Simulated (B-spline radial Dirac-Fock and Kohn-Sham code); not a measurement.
Magnetic form factor of the 3d shell of Am⁶⁸⁺

System: americium as Am⁶⁸⁺, 1s2 2s2 2p6 3s2 3p6 3d9.

Input file task.json (cfg lists n, l and occupation; rrms is the nuclear radius in fm):

```json
{"items": [{
  "Z": 95,
  "q": 68,
  "cfg": [[1, 0, 2], [2, 0, 2], [2, 1, 6], [3, 0, 2], [3, 1, 6], [3, 2, 9]],
  "A": 243,
  "rrms": 5.9048,
  "do": ["scatter"],
  "s": [0.0, 0.06, 0.07, 0.09, 0.11, 0.14, 0.18, 0.22, 0.28, 0.35, 0.44, 0.56, 0.7, 0.89, 1.12, 1.41, 1.77, 2.23, 2.81, 3.55, 4.47, 5.63, 7.09],
  "pz": [0, 0.1, 0.2, 0.3, 0.4, 0.5, 0.6, 0.8, 1.0, 1.2, 1.4, 1.6, 1.8, 2.0, 2.5, 3.0, 4.0, 5.0, 7.0, 10.0, 15.0, 20.0, 30.0, 40.0, 60.0, 100.0],
  "hv_scatter": [1000, 5000, 17479.3, 30000, 50000, 200000, 500000, 1000000]
}]}
```

Command: `python xray_run.py task.json out`

Level of theory: relativistic Hartree-Fock (Dirac-Fock) wave functions, averaged over the configuration; an atomic code on a B-spline grid. ⟨j_K⟩ is the integral of the 3d radial density with the spherical Bessel function j_K(4πsr), s = sin θ/λ.

```
s (Å⁻¹)    ⟨j0⟩    ⟨j2⟩    ⟨j4⟩
      0  1.0000  0.0000  0.0000
   0.06  0.9995  0.0002  0.0000
   0.07  0.9993  0.0003  0.0000
   0.09  0.9989  0.0005  0.0000
   0.11  0.9983  0.0007  0.0000
   0.14  0.9973  0.0011  0.0000
   0.18  0.9955  0.0018  0.0000
   0.22  0.9933  0.0027  0.0000
   0.28  0.9892  0.0043  0.0000
   0.35  0.9831  0.0067  0.0000
   0.44  0.9734  0.0106  0.0000
   0.56  0.9573  0.0169  0.0001
    0.7  0.9341  0.0260  0.0003
   0.89  0.8957  0.0407  0.0007
   1.12  0.8399  0.0616  0.0017
   1.41  0.7585  0.0909  0.0041
```

Radial moments of the shell: ⟨r²⟩ = 0.01888, ⟨r⁴⟩ = 0.0006019, ⟨r⁶⟩ = 2.906e-05 in powers of bohr.

Values without a named source are computed, but for edge energies of neutral atoms, which are taken from tables.
